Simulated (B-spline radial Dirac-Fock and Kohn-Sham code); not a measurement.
X-ray scattering factor of Md⁷⁴⁺

System: the Md⁷⁴⁺ ion, configuration 1s2 2s2 2p6 3s2 3p6 3d9.

The computed values come from a radial atomic solver: relativistic Hartree-Fock (Dirac-Fock) wave functions, averaged over the configuration. f₀ is the Fourier transform of the spherical electron density, S the Waller-Hartree incoherent function, and s = sin θ/λ. The electron scattering factor follows from the Mott-Bethe formula f_e = 0.023934 Å⁻¹·(Z − f₀)/s².

```
s (Å⁻¹)      f₀       S  f_e (Å)
      0  27.000   0.000        –
   0.05  26.994   0.005  708.503
    0.1  26.976   0.020  177.168
   0.15  26.947   0.046   78.773
    0.2  26.906   0.081   44.334
   0.25  26.853   0.127   28.394
    0.3  26.789   0.182   19.735
   0.35  26.714   0.247   14.514
    0.4  26.627   0.322   11.125
   0.45  26.529   0.406    8.802
    0.5  26.420   0.500    7.140
    0.6  26.170   0.713    4.975
    0.7  25.880   0.961    3.669
    0.8  25.549   1.241    2.822
    0.9  25.182   1.550    2.240
      1  24.780   1.887    1.824
    1.1  24.346   2.247    1.516
    1.2  23.883   2.629    1.282
    1.4  22.881   3.446    0.954
    1.6  21.798   4.315    0.740
    1.8  20.657   5.215    0.593
      2  19.484   6.128    0.488
    2.5  16.548   8.367    0.323
      3  13.828  10.427    0.232
    3.5  11.502  12.247    0.175
      4   9.637  13.830    0.137
      5   7.174  16.403    0.090
      6   5.871  18.376    0.063
```

f₀ starts at the number of electrons, 27, and has fallen to half at s ≈ 3.07 Å⁻¹. The sum of ⟨r²⟩ over the electrons is 0.3194 bohr². For an ion f_e diverges as s goes to zero, because of the net charge.
